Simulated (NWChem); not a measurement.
InNH5O2Cl; SMILES of its parts N.[OH][In]([OH])[Cl]

```xyz
10

In    -0.1242     0.1776    -0.1556
Cl     0.1480    -2.1740     0.0161
O      1.2249     1.2256    -1.2149
H      1.1200     1.1611    -2.1695
O     -1.9601     0.9038     0.1966
H     -2.6182     0.1999     0.2098
N      1.0337     0.9442     1.6713
H      1.7650     1.5177     1.2453
H      1.4724     0.2035     2.2176
H      0.4756     1.5267     2.2950
```
Atoms are numbered in this order, from 1.

Program: NWChem. All runs use the structure optimised with PBE0/def2-SVP. No frequency run checked for a minimum. def2 effective core potentials on In; no spin-orbit coupling. Level PBE/def2-SVP: single points from the atomic guess with DIIS by default; each run changes one setting, and all converged runs end within 0.3 mHa of each other. NWChem's automatic level shift, which a small gap switches on, acted in some of these runs.

Q: Which setting needs the most SCF iterations, or fails (DIIS on 3 Fock matrices; DIIS on 20 Fock matrices; defaults; no DIIS, 40 % damping; occupation smearing of 0.005 Ha; core-Hamiltonian guess)?

A: no DIIS, 40 % damping, which doesn't converge.
```json
[
 {"setting": "defaults", "SCF iterations": "10"},
 {"setting": "core-Hamiltonian guess", "SCF iterations": "41"},
 {"setting": "occupation smearing of 0.005 Ha", "SCF iterations": "10"},
 {"setting": "DIIS on 20 Fock matrices", "SCF iterations": "9"},
 {"setting": "DIIS on 3 Fock matrices", "SCF iterations": "13"},
 {"setting": "no DIIS, 40 % damping", "SCF iterations": "not converged in 200"}
]
```
